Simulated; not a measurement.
Species: C2H5N, SMILES `C[C]N` (charge 0, multiplicity 3).

**Question.** Give a relaxed geometry from the program with B3LYP-D3(BJ)/def2-TZVP.

**Answer.** One answer among several that fit: the end point of this relaxation (other conformers can exist; outside a Z-matrix the atoms follow the SMILES, hydrogens last).
Z-matrix (Å, degrees):
```
C
N 1 1.3740
H 2 1.0140 1 116.37
H 2 1.0140 3 110.44 1 -135.55
C 1 1.4799 2 126.50 3 113.52
H 5 1.0901 1 110.80 2 179.86
H 5 1.0997 6 107.94 1 122.35
H 5 1.0997 6 107.93 7 115.29
```
